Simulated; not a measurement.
The numbers below are computed, except where a source is named.
Q: The mean radii <r> (bohr) of the occupied orbitals of an atom or ion are listed with their occupations. Level of theory: scalar-relativistic Kohn-Sham, r2SCAN, spin-polarised, spherical densities, finite nucleus; meta-GGA in the generalised Kohn-Sham scheme; Fermi nuclear charge, rms radius of each element as measured or else 0.836 A^(1/3) + 0.57 fm (a radial shooting solver on a logarithmic mesh with Libxc functionals).

orbital  occ.      <r>
1s up       1  0.01051
1s down     1  0.01051
2s up       1  0.04396
2s down     1  0.04395
2p up       3  0.04341
2p down     3  0.04340
3s up       1   0.1122
3s down     1   0.1123
3p up       3   0.1192
3p down     3   0.1193
3d up       5   0.1088
3d down     4   0.1089

Name the element and its charge. Open shells, if any, are filled with parallel spins first.

A: Z = 108, hassium, charge +81: Hs81+ in [Ar] 3d9. The 1s radius gives Z: for a bare nucleus <r> = (2 gamma + 1)/(2Z) with gamma = sqrt(1 - (Z/c)^2), 0.01033 bohr for Z = 108, and screening makes it slightly larger (0.01051 here). The occupations add up to 27, and the charge is Z minus that.

Timing: the calculation behind this took 0.13 s of wall time on one thread (processor not recorded).
